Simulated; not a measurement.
Reactions of C$_{3}$H$_{7}$FSi (`FC[SiH]1CC1`).

Computed with an electronic-structure code on PBE0-D4/def2-TZVP structures; ΔE is electronic, products minus reactants. CCSD(T)/CBS adds triple-zeta CCSD(T) − MP2 to the extrapolated MP2 energy (def2 sets, frozen cores). This one scheme is used for every species. Functionals use def2-TZVPP. Triplets are unrestricted, without spin–orbit coupling. Each species was taken in one conformer, which may not be the lowest.

```
                                                         reaction  HF/CBS(def2) (kcal/mol)  MP2/CBS(def2) (kcal/mol)  PBE0-D4 (kcal/mol)  CCSD(T)/CBS(def2) (kcal/mol)
`FC[SiH]1CC1` + `C#C[SiH](F)Cl` → `Cl[SiH]1CC1` + `C#C[SiH](F)CF`                      0.6                       2.0                 1.8                           1.8
                        `FC[SiH]1CC1` + PH₃ → `P[SiH]1CC1` + `CF`                    -10.3                     -12.8               -12.7                         -11.7
    `FC[SiH]1CC1` + `C=C[SiH2]Cl` → `Cl[SiH2][SiH]1CC1` + `C=CCF`                      1.3                       0.1                -3.3                          -0.8
                        `FC[SiH]1CC1` + H–F → `F[SiH]1CC1` + `CF`                    -42.1                     -34.1               -32.3                         -34.0
                   `FC[SiH]1CC1` + `FBS` → `FBSCF` + `C1C[SiH2]1`                      5.5                       5.2                 5.2                           5.5
                           `FC[SiH]1CC1` → `C1C[SiH2]1` + `[CH]F`                     78.3                      96.8                96.1                          90.2
          `FC[SiH]1CC1` + `[SiH3]Cl` → `Cl[SiH2][SiH]1CC1` + `CF`                     -4.5                      -7.8                -9.6                          -7.8
                 `FC[SiH]1CC1` → `F[SiH]1CC1` + `[CH2]` (triplet)                     19.6                      57.1                58.8                          56.3
                                  `FC[SiH]1CC1` → `C=C([SiH3])CF`                    -15.6                      -6.0                -4.1                          -8.2
                  `FC[SiH]1CC1` + SiH₄ → `[SiH3]C[SiH]1CC1` + H–F                    -22.3                     -33.4               -28.1                         -29.8
```

Largest T1 diagnostic: 0.018, for `[CH]F`.

Wall times of runs on species here (2 to 15 atoms): PBE0-D4/def2-TZVPP single point (21 runs), 0.15 to 6 s each on 2 to 4 threads; PBE0-D4/def2-TZVP relaxation (21 runs), 0.76 to 60 s each on 2 to 4 threads; CCSD(T)/def2-TZVPP single point (21 runs), 0.25 s to 22 min each on 2 to 4 threads, plus one NVIDIA H100 GPU for one of the runs; PBE0-D4/def2-TZVP vibrational analysis (17 runs), 1.2 s to 3.8 min each on 2 to 4 threads. They ran on various AMD EPYC, Arm Neoverse and Intel Xeon processors (where recorded). Some hosts and some GPUs were shared with other jobs. The program was a development build.
